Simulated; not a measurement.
All-electron atom: Bh+ in [Rn] 5f14 6d3.5 7s2 6f0.5 (fractional occupations, a model configuration).

Method: Dirac Kohn-Sham, PBE, spin-unpolarised, spherical densities, finite nucleus; open shells fill j = l - 1/2 first; Fermi nuclear charge, rms radius 5.97 fm (estimated from 0.836 A^(1/3) + 0.57 fm); computed with a radial shooting solver on a logarithmic mesh with Libxc functionals.

Energy parts (hartree):
part                        energy
total                  -41792.2522
kinetic                 56862.7327
electron-nucleus      -113110.5665
Hartree                 15095.8569
exchange-correlation     -640.2752

Orbitals (lengths in bohr, moments of r in powers of bohr):
| orbital | occ. | eigenvalue (hartree) | <r> | <1/r> |
|---|---|---|---|---|
| 1s1/2 | 2 | -6220.160 | 0.01070 | 166.1 |
| 2s1/2 | 2 | -1236.445 | 0.04394 | 43.79 |
| 2p1/2 | 2 | -1201.894 | 0.03454 | 44.12 |
| 2p3/2 | 4 | -893.5522 | 0.04705 | 27.22 |
| 3s1/2 | 2 | -327.0338 | 0.1157 | 15.53 |
| 3p1/2 | 2 | -310.4183 | 0.1074 | 15.52 |
| 3p3/2 | 4 | -236.6578 | 0.1297 | 11.02 |
| 3d3/2 | 4 | -210.6025 | 0.1108 | 10.92 |
| 3d5/2 | 6 | -197.2881 | 0.1171 | 10.19 |
| 4s1/2 | 2 | -91.03256 | 0.2487 | 6.637 |
| 4p1/2 | 2 | -83.04674 | 0.2446 | 6.548 |
| 4p3/2 | 4 | -62.42900 | 0.2859 | 5.015 |
| 4d3/2 | 4 | -49.93864 | 0.2780 | 4.846 |
| 4d5/2 | 6 | -46.45221 | 0.2894 | 4.585 |
| 4f5/2 | 6 | -30.01527 | 0.2696 | 4.362 |
| 4f7/2 | 8 | -29.01032 | 0.2749 | 4.265 |
| 5s1/2 | 2 | -22.63695 | 0.4974 | 3.047 |
| 5p1/2 | 2 | -19.17485 | 0.5080 | 2.941 |
| 5p3/2 | 4 | -13.51012 | 0.5920 | 2.345 |
| 5d3/2 | 4 | -8.45817 | 0.6346 | 2.134 |
| 5d5/2 | 6 | -7.63763 | 0.6613 | 2.026 |
| 6s1/2 | 2 | -4.01242 | 1.055 | 1.307 |
| 6p1/2 | 2 | -2.86842 | 1.145 | 1.189 |
| 5f5/2 | 6 | -1.85252 | 0.8210 | 1.596 |
| 6p3/2 | 4 | -1.84694 | 1.395 | 0.9327 |
| 5f7/2 | 8 | -1.70237 | 0.8430 | 1.552 |
| 7s1/2 | 2 | -0.63632 | 2.640 | 0.4820 |
| 6d3/2 | 3.5 | -0.62121 | 1.937 | 0.6620 |
| 6d5/2 | 0 | -0.55048 | 2.069 | 0.6167 |
| 6f5/2 | 0.5 | -0.07574 | 9.685 | 0.1196 |
| 6f7/2 | 0 | -0.07566 | 9.705 | 0.1192 |

The highest occupied level is 6f5/2 at -2.061 eV. The configuration is held as typed, so some empty levels lie below it. The density falls to 0.001 e/bohr^3 at r = 4.28 bohr.

The run behind this took 0.31 s of wall time on one thread (processor not recorded).
